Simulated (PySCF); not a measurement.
Optical rotation: `CCO[C@]1(C)C[C@H]1O`, C6H12O2

Geometry:
```
atom   x (Å)   y (Å)   z (Å)
  C1   2.875  -0.706  -0.227
  C2   1.591   0.015  -0.606
  O3   0.738   0.026   0.528
  C4  -0.602   0.313   0.256
  C5  -0.903   1.730  -0.179
  C6  -1.581  -0.404   1.144
  C7  -1.436  -0.815  -0.300
  O8  -2.436  -0.520  -1.221
  H9   2.655  -1.727   0.072
 H10   3.346  -0.197   0.609
 H11   3.559  -0.718  -1.071
 H12   1.093  -0.496  -1.442
 H13   1.817   1.045  -0.918
 H14  -0.520   2.429   0.562
 H15  -0.438   1.940  -1.140
 H16  -1.975   1.861  -0.285
 H17  -2.473   0.132   1.432
 H18  -1.183  -1.065   1.896
 H19  -0.927  -1.760  -0.482
 H20  -3.206  -1.072  -1.041
```

The calculation used PySCF, TDDFT LC-wPBE/def2-SVPD circular dichroism and optical rotation, one conformer, gas phase. Geometry: GFN2-xTB.

The molecule is flexible and this is one conformer; a measurement averages over conformers.

Stereocentres: C4 R, C7 R.

Q: What is the specific rotation at 633, 589.3, 546, 436, 405, 365, 355 nm?

A: [α] in deg dm⁻¹ (g/mL)⁻¹:
| λ (nm) | origin-invariant length gauge | modified velocity gauge | length gauge (centre of mass) | isotropic polarisability (au) |
| --- | --- | --- | --- | --- |
| 633 | +28.5 | +33.9 | +28.4 | 79.2 |
| 589.3 | +34.1 | +40.6 | +34.1 | 79.4 |
| 546 | +41.7 | +49.4 | +41.7 | 79.7 |
| 436 | +79.2 | +92.2 | +79.1 | 80.8 |
| 405 | +99.6 | +115.2 | +99.5 | 81.2 |
| 365 | +140.6 | +161.2 | +140.5 | 82.1 |
| 355 | +155.0 | +177.2 | +154.9 | 82.3 |

Q: And for the mirror image at 589.3 nm?

A: -34.1 deg dm⁻¹ (g/mL)⁻¹ (origin-invariant length gauge): the same size and the opposite sign.

Q: What is the molar rotation [Φ] = [α]·M/100 of the geometry above at 589.3 nm?

A: With M = 116.16 g/mol, +39.7 deg cm² dmol⁻¹ (origin-invariant length gauge).

The first excitation lies at 7.45 eV (167 nm) with R = +22.4 × 10⁻⁴⁰ esu² cm² (velocity form).

Run time: the PySCF run behind this (20 atoms in its input) took 2 min on one thread of Intel Xeon Platinum 8259CL, with a peak memory of 1 GiB. The host was shared with other jobs.
